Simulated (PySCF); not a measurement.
C5H2NO2 (charge -1).
Structure used (GFN2-xTB), in Å, numbered top down from 1:
```
atom  x, y, z in Å
N1     3.8048    1.2140   -0.8712
C2     2.7561    0.8959   -0.4936
C3     1.5465    0.5330   -0.0291
C4     0.4762    0.2240    0.4702
C5    -0.7882   -0.1586    0.9367
C6    -1.7230   -0.6930   -0.3587
O7    -1.6242   -1.8917   -0.5506
O8    -2.3747    0.1996   -0.8708
H9    -1.3339    0.6797    1.3715
H10   -0.7308   -0.9983    1.6305
```

PySCF, density fitting, gas phase, GFN2-xTB geometry. The standard run uses grid level 2 after a coarse-grid start, the def2-universal JK fitting basis (with tight functions added where the orbital basis needs them), an energy threshold of 1e-9 Eh and DIIS. The changed runs have no coarse-grid stage.

Task: Standard PBE0/pcSseg-1: E = -396.444421 Eh, HOMO -2.218 eV, LUMO 2.643 eV, 16 cycles (coarse-grid cycles included). What changes at PBE0/pcSseg-1 with: start guess sap?

Result: E = -396.444421 Eh (0.000 mEh), HOMO -2.218 eV (0.000), LUMO 2.643 eV (0.000), 16 SCF cycles. The result matches the standard run within 0.02 mEh and 0.003 eV; such settings steer the iterations and don't enter the energy expression.

The cycles:
```
cycle   1  E = -383.0586671197  dE =  1.098e+01  |g| = 5.294e+00  |ddm| = 1.933e+02
cycle   2  E = -320.1374885787  dE =  6.292e+01  |g| = 1.464e+01  |ddm| = 1.934e+02
cycle   3  E = -365.5552107336  dE = -4.542e+01  |g| = 7.396e+00  |ddm| = 1.373e+01
cycle   4  E = -395.2872427922  dE = -2.973e+01  |g| = 2.279e+00  |ddm| = 1.214e+01
cycle   5  E = -395.4630734275  dE = -1.758e-01  |g| = 1.916e+00  |ddm| = 3.240e+00
cycle   6  E = -396.3466697781  dE = -8.836e-01  |g| = 6.575e-01  |ddm| = 2.087e+00
cycle   7  E = -396.3796091084  dE = -3.294e-02  |g| = 5.316e-01  |ddm| = 9.784e-01
cycle   8  E = -396.4376337168  dE = -5.802e-02  |g| = 1.695e-01  |ddm| = 5.334e-01
cycle   9  E = -396.4442687605  dE = -6.635e-03  |g| = 2.427e-02  |ddm| = 1.278e-01
cycle  10  E = -396.4444120157  dE = -1.433e-04  |g| = 6.072e-03  |ddm| = 2.682e-02
cycle  11  E = -396.4444202098  dE = -8.194e-06  |g| = 2.013e-03  |ddm| = 8.532e-03
cycle  12  E = -396.4444210924  dE = -8.826e-07  |g| = 5.465e-04  |ddm| = 2.533e-03
cycle  13  E = -396.4444211595  dE = -6.710e-08  |g| = 2.878e-04  |ddm| = 8.275e-04
cycle  14  E = -396.4444211772  dE = -1.768e-08  |g| = 1.165e-04  |ddm| = 2.894e-04
cycle  15  E = -396.4444211798  dE = -2.594e-09  |g| = 3.016e-05  |ddm| = 1.004e-04
cycle  16  E = -396.4444211801  dE = -2.839e-10  |g| = 1.451e-05  |ddm| = 4.522e-05
```

Timing: of two timed runs behind this (PBE0/pcSseg-1 NMR shielding; inputs of 10 atoms), the shorter took 12 s of wall time and the longer 14 s, on one thread of Arm Neoverse V2. The hosts were shared with other jobs.
